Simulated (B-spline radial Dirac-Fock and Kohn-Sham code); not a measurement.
**How the binding energies of Cm⁵⁶⁺ add up**

System: the Cm⁵⁶⁺ ion, configuration 1s2 2s2 2p6 3s2 3p6 3d10 4s2 4p6 4d4; nuclear rms radius 5.8153 fm (A = 247).

Input file task.json (cfg lists n, l and occupation; rrms is the nuclear radius in fm):

```json
{"items": [{
  "Z": 96,
  "q": 56,
  "cfg": [[1, 0, 2], [2, 0, 2], [2, 1, 6], [3, 0, 2], [3, 1, 6], [3, 2, 10], [4, 0, 2], [4, 1, 6], [4, 2, 4]],
  "A": 247,
  "rrms": 5.8153,
  "do": ["binding"]
}]}
```

Command: `python xray_run.py task.json out`

Level of theory: ΔSCF Dirac-Fock with Breit, self-energy and vacuum polarisation, finite nucleus, configuration average; a radial B-spline solver. The model has no electron correlation. Energies are counted from the vacuum level.

All terms are in eV, carry their sign (relaxation lowers the binding energy) and add up to the binding energy; ⟨r⟩ is the mean radius of the orbital in the initial state.

```
subshell  −ε (Koopmans)  relaxation    Gaunt  retardation      QED  binding energy  ⟨r⟩ (bohr)
      1s       132283.4      -71.16  -621.31        60.93  -298.53        131353.3       0.013
      2s        27796.9      -29.04   -79.14         6.43   -50.89         27644.2       0.053
   2p1/2        26927.7      -34.83  -130.62        11.96    -5.10         26769.1       0.043
   2p3/2        22178.5      -28.32   -81.56        19.64    -6.93         22081.4       0.053
      3s         9385.1       -7.66   -17.56         1.55   -12.27          9349.1       0.136
   3p1/2         8997.8       -8.79   -28.04         2.19    -1.63          8961.5       0.128
   3p3/2         7849.2       -6.87   -17.44         4.34    -1.99               ?       0.146
   3d3/2         7257.7       -9.16   -12.80         1.25     0.78          7237.8       0.126
   3d5/2         7030.8       -8.41    -9.29         1.37     0.23          7014.7       0.131
      4s         4336.3       -1.20    -5.81         0.62    -3.97          4325.9       0.277
   4p1/2         4153.0       -1.36    -8.94         0.79    -0.51          4143.0       0.272
   4p3/2         3776.9       -1.05    -5.60         1.53    -0.66          3771.2       0.299
      4d         3474.6       -1.15    -3.26         0.57     0.12          3470.9       0.293
```

Q: Which binding energy belongs in the row of 3p3/2?

A: 7827.3 eV, the sum of the terms in that row (to rounding).

For the deepest level, K (1s), the Breit terms make up -0.427 % of the binding energy, QED -0.227 % and orbital relaxation -0.054 %.

Going to the tabulated ground configuration of the next ion removes an electron from N4,5 (4d), computed at 3470.9 eV. NIST lists 3515 ± 5 eV as the ionisation energy of this species (theoretical), +44.13 eV from the computed value. Where a p, d or f shell is open in either ion the computed value averages over both j values and all terms, while the table refers to the lowest levels; that difference holds spin-orbit splitting (largest in heavy or highly charged ions), term energies where several electrons share open shells, and correlation, and it can reach 10 % or more.
